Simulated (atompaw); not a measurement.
## Pseudopotential generation for germanium: PAW (atompaw), PBE, scalar-relativistic.

atompaw 4.2.0.5 was run on this input:

```
Ge 32
GGA-PBE scalarrelativistic loggrid 1500 logderivrange -3 5 201
4 4 3 0 0 0
4 0 1.5
4 1 2.5
0 0 0
c
c
c
v
c
c
v
c
2
1.95 1.50 1.85 1.15
y
-0.6
n
y
0.8
n
y
0.15
y
2.6
n
custom rrkj gramschmidtortho besselshape
bessel
1.95
1.95
1.95
1.95
1.95
1.95
PWSCFOUT
UPFDX 0.0125d0 UPFXMIN -7.d0 UPFZMESH 32.d0
END
```

Command:

```bash
atompaw < Ge.input > Ge.log
```

Output (summary file):

```
Completed calculations for Ge (AE)

 Exchange-correlation type: GGA, Perdew-Burke-Ernzerhof

 Radial integration grid is logarithmic
 r0 =   2.6318935E-04 h =   8.4220592E-03   n =      1500 rmax =   8.0000000E+01

 Scalar relativistic calculation

 AEatom converged in  44 iterations
   nz     =  32.00
   delta  =       9.058930241738E-17

 All Electron Orbital energies:
  n  l      occupancy      energy
  1  0      2.0000000E+00 -8.0569937E+02
  2  0      2.0000000E+00 -1.0089017E+02
  3  0      2.0000000E+00 -1.2451022E+01
  4  0      1.5000000E+00 -8.9841142E-01
  2  1      6.0000000E+00 -8.8168834E+01
  3  1      6.0000000E+00 -8.5649357E+00
  4  1      2.5000000E+00 -3.1227685E-01
  3  2      1.0000000E+01 -2.2194818E+00

 Total energy
   Total                    :    -4197.37585039608621

 ---
 Completed calculations for Ge (SC)

 Exchange-correlation type: GGA, Perdew-Burke-Ernzerhof

 Radial integration grid is logarithmic
 r0 =   2.6318935E-04 h =   8.4220592E-03   n =      1500 rmax =   8.0000000E+01

 Scalar relativistic calculation

 SCatom converged in   1 iterations
   nz     =  32.00
   delta  =       6.005880763793E-18

 Valence Electron Orbital energies:
  n  l      occupancy      energy
   4  0      1.5000000E+00 -8.9841142E-01
   4  1      2.5000000E+00 -3.1227685E-01

 Total energy
   Total                    :    -4197.37585039625719
   Valence                  :     -163.51962568260430

 PAW parameters:
       lmax =            2
         rc =    1.9498780795435136
        irc =         1059
   rc_shape =    1.5017674921216764
    rc_vloc =    1.8537812945206433
    rc_core =    1.1566253930665653
   Vloc: truncated form - Vps(r)=A.sin(qr)/r for r<rc
   Projector type: RRKJ pseudization + Gram-Schmidt ortho.
   Bessel compensation charge shape zeroed at   1.5018E+00

 Number of basis functions     6
 No.   n  nodes  l      Energy         Cp coeff         Occ
  1    4    3    0   -0.8984114E+00  0.1000000E+01  0.1500000E+01
  2  999    4    0   -0.6000000E+00  0.1178858E-02  0.0000000E+00
  3    4    2    1   -0.3122768E+00  0.1000000E+01  0.2500000E+01
  4  999    3    1    0.8000000E+00  0.2222824E-01  0.0000000E+00
  5  999    1    2    0.1500000E+00  0.1000000E+01  0.0000000E+00
  6  999    2    2    0.2600000E+01 -0.1782300E-01  0.0000000E+00

 Eigenvalues of overlap operator (in the basis of projectors):
    1        8.62600213E-01
    2        1.01045818E+00
    3        1.80219493E+00
    4        1.95478329E+00
    5        3.64465721E+00
    6        8.07236964E+00

 Orbital leakage outside PAW augmentation regions
   orb  is_core?  %out_of_sphere
   1 0    T           0.00
   2 0    T           0.00
   3 0    T           0.02
   4 0    F          51.96
   2 1    T           0.00
   3 1    T           0.06
   4 1    F          75.92
   3 2    T           1.28

 Summary of PAW energies
   Total valence energy     :   -163.51963054365928
   Smooth energy            :     13.04580340132775
   One center               :   -176.56543394498703
   Smooth kinetic           :      2.88568822464172
   Vloc energy              :      2.93392679122179
   Smooth exch-corr         :    -17.65451192084459
   One-center xc            :   -141.27890943748301
```

The run took about 10 s on one core of a shared server CPU.
